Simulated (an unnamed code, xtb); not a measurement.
One start relaxed at several levels (xtb for GFN2-xTB, else the unnamed code in def2-TZVP; correlated levels with the program's default frozen cores; the unnamed code runs restricted): C2H7NSi (intended: SMILES C=C[SiH2]N), force-field geometry of the drawing.

```xyz
11

C     -0.6396     1.3915    -1.1344
C      0.3874     1.0515    -0.3554
Si     0.6668    -0.7054     0.1417
N     -0.7501    -1.3015     1.0569
H     -1.3396     0.6447    -1.4969
H     -0.7864     2.4292    -1.4156
H      1.0757     1.8133    -0.0041
H      1.8672    -0.7893     0.9868
H      0.8554    -1.5297    -1.0611
H     -0.8100    -0.7271     1.9272
H     -0.5266    -2.2771     1.3547
```
Charge 0, spin multiplicity 1.

MP2 started from a stationary point reached with PBE0/def2-TZVP. Bonds are judged by distance (1.2 times the sum of covalent radii, 1.32 for bridging hydrogen, 1.5 where pieces are held stiffly; atoms across a flat four-ring of two O, N, S or halogen bridges, and doubly bridged s-block atoms, are not joined).

```
level     first stationary point  lowering from it (kcal/mol)  final structure  point group  C–C bonds (Å)  C–Si bonds (Å)  N–Si bonds (Å)  lowest mode (cm⁻¹)  rough cost (core-s, shared machine)
--------  ----------------------  ---------------------------  ---------------  -----------  -------------  --------------  --------------  ------------------  -----------------------------------
GFN2-xTB                 minimum                          0.0       same bonds           C1          1.323           1.882           1.724                  72                                    -
PBE                      minimum                          0.0       same bonds           C1          1.340           1.869           1.736                 116                                  300
PBE0                     minimum                          0.0       same bonds           C1          1.330           1.860           1.720                 115                                  600
MP2                      minimum                          0.0       same bonds           C1          1.341           1.863           1.725                 114      1000 (from a pre-relaxed start)
```

PBE: Another start of this set ends 0.25 kcal/mol lower at this level (same bonds; that end against this one: another conformation, C–C–Si–N torsions 125° against 11°; C1).
PBE0: Another start of this set ends 0.27 kcal/mol lower at this level (same bonds; that end against this one: another conformation, C–C–Si–N torsions 124° against 11°; C1).
MP2: Another start of this set ends 0.38 kcal/mol lower at this level (same bonds; that end against this one: another conformation, C–C–Si–N torsions 122° against 13°; C1).
